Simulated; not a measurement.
Reactions of CH8FNSi2, SMILES `C[SiH2]N[SiH2]F`.

Calculated with an electronic-structure code (gas phase, PBE0-D4/def2-TZVP geometries, no zero-point term in ΔE). CCSD(T)/CBS is the MP2 limit (def2-TZVPP, def2-QZVPP) plus CCSD(T) − MP2 in def2-TZVPP, frozen cores. This one scheme is used for every species. One conformer a species, not always the lowest.

Question: Order these by ΔE at CCSD(T)/CBS, lowest first. (Best estimate.)
A. `C[SiH2]N[SiH2]F` + H–F → `C[SiH2]F` + `N[SiH2]F`
B. `C[SiH2]N[SiH2]F` → `N[SiH2]F` + `C[SiH]`
C. `C[SiH2]N[SiH2]F` + `OC(F)F` → `C[SiH2]OC(F)F` + `N[SiH2]F`
D. `C[SiH2]N[SiH2]F` + H₂O → `C[SiH2]N[SiH2]O` + H–F
E. `C[SiH2]N[SiH2]F` + `S[SiH2]Cl` → `C[SiH2]S[SiH2]Cl` + `N[SiH2]F`
F. `C[SiH2]N[SiH2]F` + `N=CF` → `F/C=N/[SiH2]F` + `C[SiH2]N`
G. `C[SiH2]N[SiH2]F` + `COC1CO1` → `CO[SiH2]N[SiH2]F` + `CC1CO1`
H. `C[SiH2]N[SiH2]F` + `[AlH2][B]([SiH3])[SiH3]` → `C[SiH2][B]([AlH2])[SiH3]` + `F[SiH2]N[SiH3]`

Answer: G (-114.8 kJ/mol), A (-76.4 kJ/mol), C (-27.4 kJ/mol), E (-7.9 kJ/mol), H (+8.9 kJ/mol), F (+19.5 kJ/mol), D (+48.2 kJ/mol), B (+293.6 kJ/mol).

Largest T1 diagnostic: 0.015, for `[AlH2][B]([SiH3])[SiH3]`.

Wall-clock times of runs on species here: PBE0-D4/def2-TZVP vibrational analysis (12 runs), 0.8 s to 3.2 min each. They ran on 2 threads of various AMD EPYC and Arm Neoverse processors (where recorded), plus one NVIDIA H100 GPU for one of the runs. Some shared hosts and GPUs; development build.
